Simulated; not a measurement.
Values are calculated unless marked as measured or tabulated.
Isoelectronic series with 88 electrons, all held in the configuration [Rn] 5f1 6d1, which need not be the ground one along the series. Code: a radial shooting solver on a logarithmic mesh with Libxc functionals. Model: scalar-relativistic Kohn-Sham, PBE, spin-polarised, spherical densities, point nucleus; open shells are filled with parallel spins first (spin-orbit coupling, left out, can overturn this in heavy ions). Total energies (hartree) and orbital eigenvalues (eV):

ion    E (hartree)      5f up      6d up    6p down      6p up
Th2+   -26446.9601   -14.0412   -14.1495   -33.4527   -34.3688
Pa3+   -27204.4725   -28.0151   -23.7619   -46.1246   -47.1247
U4+    -27976.2190   -44.1244   -34.7794   -60.2060   -61.2699
Np5+   -28762.3925   -62.0410   -47.0276   -75.5126   -76.6316
Pu6+   -29563.2032   -81.5951   -60.4101   -91.9550   -93.1242
Am7+   -30378.8764  -102.6803   -74.8636  -109.4781  -110.6946
Cm8+   -31209.6526  -125.2220   -90.3425  -128.0441  -129.3060
Bk9+   -32055.7878  -149.1652  -106.8125  -147.6252  -148.9313
Cf10+  -32917.5542  -174.4672  -124.2467  -168.2003  -169.5495
Es11+  -33795.2416  -201.0937  -142.6235  -189.7528  -191.1444
Fm12+  -34689.1580  -229.0170  -161.9250  -212.2694  -213.7029
Md13+  -35599.6318  -258.2136  -182.1366  -235.7397  -237.2146

5f up drops below 6d up between Th2+ and Pa3+. 5f up drops below 6p up between Cm8+ and Bk9+.

Timing: 12 timed runs behind this took 0.36 to 0.42 s of wall time each (median 0.39 s), on one thread (processor not recorded).
